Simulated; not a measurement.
Consider the isomerisation: `C#C[Se][SiH3]` → `C=C1[SiH2][Se]1`.

Program: an electronic-structure code. Geometries: PBE0-D4/def2-TZVP. ΔE: electronic, gas phase. CBS: MP2 limit from def2 TZ/QZ plus the TZ coupled-cluster correction, frozen cores. Functionals use def2-TZVPP. HSE06 is defined as in plane-wave codes. For Se outer-core shells are correlated without core-valence functions, which leaves a few kJ/mol of doubt a bond. Scalar relativity is left out up to krypton.

`C#C[Se][SiH3]`:

```xyz
8

C     0.765    0.363   -2.255
C     0.965    0.510   -1.077
Se    1.303    0.754    0.701
Si   -0.620   -0.308    1.363
H     0.590    0.233   -3.297
H    -1.801    0.409    0.828
H    -0.609   -1.712    0.891
H    -0.593   -0.249    2.846
```

`C=C1[SiH2][Se]1`:

Cartesian coordinates in Å:
```
C -0.669 0.447 -1.394
C -0.234 0.271 -0.160
Si 0.709 -0.601 1.115
Se -0.514 1.247 1.506
H -1.324 1.265 -1.675
H -0.372 -0.243 -2.178
H 0.220 -1.895 1.639
H 2.185 -0.490 1.146
```

CCSD(T)/CBS gives -72.1 kJ/mol.

Task: Another level gave -94.0 kJ/mol. Which?
A. HF/def2-TZVPP
B. HSE06-D4/def2-TZVPP
C. MP2/def2-TZVPP
D. LDA (SPW92)/def2-TZVPP

Result: B. HSE06-D4 -94.0, MP2/def2-TZVPP -67.4, LDA (SPW92) -111.0, HF/def2-TZVPP -42.6 kJ/mol.

Largest T1 diagnostic among the species: 0.013.

Leaving LDA and LC-ωPBE aside and taking each functional with its dispersion term where it has one, the values, not all of them listed here, spread over 27.3 kJ/mol, from PBE-D4 to B2PLYP. LDA lies −15.9 kJ/mol from PBE without D4. At CCSD(T), def2-SVP lies +7.4 kJ/mol from the extrapolated value and def2-TZVPP +3.9 kJ/mol. From BLYP to BHLYP (50 % exact exchange), in def2-TZVPP and without D4, ΔE moves by +3.7 kJ/mol.

CCSD(T)/CBS has its own doubt, a few kJ/mol and more with outer-core shells, so smaller differences from it don't rank the levels.

Wall times of runs on species here (8 atoms): PBE-D4/def2-TZVPP single point (2 runs), 2.8 to 4.3 s each; LC-wPBE/def2-TZVPP single point (2 runs), 3 to 4.5 s each; PBE0-D4/def2-TZVPP single point (2 runs), 3.4 to 6 s each; PBE0-D4/def2-TZVP relaxation (2 runs), 23 to 46 s each; CCSD(T)/def2-TZVPP single point (2 runs), 99 s to 2.8 min each; PBE0-D4/def2-TZVP vibrational analysis (2 runs), 2.3 to 3.5 min each. They ran on 2 threads of Arm Neoverse V1 or Arm Neoverse V2. The hosts were shared, and the program was a development build.
